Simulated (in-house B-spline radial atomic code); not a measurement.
Whole-atom quantities along the 81-electron series, configuration [Xe] 4f14 5d10 5f1 6s2. Computed with a B-spline radial code for spherical atoms: non-relativistic Hartree-Fock, average of the configuration, point nuclei.

This level leaves out relativity, spin-orbit splitting included, which matters for heavy ions.

| ion | Z | E/Z² (Eh) | Σ<r²> (bohr²) | n(0)/Z³ (bohr⁻³) | Lamb diamagnetic shielding (ppm) | repulsion over attraction |
| --- | --- | --- | --- | --- | --- | --- |
| Cm15+ | 96 | -3.0741 | 20.245 | 0.72297 | 12274.2 | 0.14644 |
| Bk16+ | 97 | -3.085 | 19.311 | 0.72325 | 12431.8 | 0.14546 |
| Cf17+ | 98 | -3.0957 | 18.449 | 0.72353 | 12589.3 | 0.14448 |
| Es18+ | 99 | -3.1063 | 17.652 | 0.7238 | 12746.7 | 0.1435 |
| Fm19+ | 100 | -3.1168 | 16.912 | 0.72407 | 12904.1 | 0.14253 |
| Md20+ | 101 | -3.1271 | 16.223 | 0.72434 | 13061.4 | 0.14157 |

**Question.** With what power of Z does the column «Σ<r²> (bohr²)» change over this range?

**Answer.** A fit of the logarithm of its size against log Z from Z = 96 to 101 has slope -4.36. Unscreened non-relativistic hydrogenic orbitals would give -2.

Cost: 6 timed runs behind this took 0.08 to 0.14 s of wall time each (median 0.12 s), on one thread (processor not recorded).
